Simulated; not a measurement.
Reactions of CH5BClFOSi, SMILES `OC(F)B([SiH3])Cl`.

Computed with an electronic-structure code on PBE0-D4/def2-TZVP structures; ΔE is electronic, products minus reactants. CCSD(T)/CBS adds triple-zeta CCSD(T) − MP2 to the extrapolated MP2 energy (def2 sets, frozen cores). This one scheme is used for every species. Functionals use def2-TZVPP. Each species was taken in one conformer, which may not be the lowest.

```
                                                               reaction  r2SCAN-D4 (eV)  HF/CBS(def2) (eV)  CCSD/CBS(def2) (eV)  MP2/CBS(def2) (eV)  CCSD(T)/CBS(def2) (eV)
                          `OC(F)B([SiH3])Cl` + H₂ → `[SiH3]BCl` + `OCF`           -0.24              -0.64                -0.36               -0.27                   -0.30
    `OC(F)B([SiH3])Cl` + `CB[SiH2]N` → `CBB([SiH3])Cl` + `N[SiH2]C(O)F`           -0.19              -0.04                -0.12               -0.16                   -0.14
          `OC(F)B([SiH3])Cl` + `N[SiH3]` → `[SiH3]N[SiH3]` + `OC(F)BCl`           -0.64              -0.93                -0.74               -0.78                   -0.71
                     `OC(F)B([SiH3])Cl` + HCl → `OC(F)Cl` + `[SiH3]BCl`            0.30               0.26                 0.39                0.37                    0.38
                            `OC(F)B([SiH3])Cl` + H₂ → `OC(F)BCl` + SiH₄           -0.30              -0.72                -0.41               -0.34                   -0.35
                                  `OC(F)B([SiH3])Cl` → `FCB(Cl)O[SiH3]`           -3.06              -3.42                -3.17               -3.26                   -3.12
`OC(F)B([SiH3])Cl` + `O=C([SiH3])S` → `O=C([SiH3])S[SiH3]` + `OC(F)BCl`           -0.74              -0.85                -0.78               -0.88                   -0.79
                      `OC(F)B([SiH3])Cl` + H₂O → `OB([SiH3])Cl` + `OCF`           -1.64              -1.80                -1.59               -1.60                   -1.57
       `OC(F)B([SiH3])Cl` + `F[SiH2]F` → `F[SiH](F)[SiH3]` + `OC(F)BCl`           -0.05              -0.08                -0.03                0.01                   -0.01
                                `OC(F)B([SiH3])Cl` → `OB([SiH3])C(F)Cl`           -0.45              -0.39                -0.44               -0.46                   -0.45
```

Largest T1 diagnostic: 0.017, for `O=C([SiH3])S`.

Wall-clock times of runs on species here (2 to 12 atoms): PBE0-D4/def2-TZVPP single point (21 runs), 0.05 to 4.9 s each on 2 to 4 threads; r2SCAN-D4/def2-TZVPP single point (21 runs), 0.2 to 7.5 s each on 2 to 4 threads; PBE0-D4/def2-TZVP relaxation (21 runs), 0.15 s to 2.5 min each on 2 to 4 threads; CCSD(T)/def2-TZVPP single point (21 runs), 0.1 s to 9.4 min each on 2 to 4 threads, plus one NVIDIA H100 GPU for 2 of the runs; PBE0-D4/def2-TZVP vibrational analysis (15 runs), 0.15 s to 3.1 min each on 2 to 4 threads. They ran on various AMD EPYC and Arm Neoverse processors (where recorded). Some hosts and some GPUs were shared with other jobs. The program was a development build.
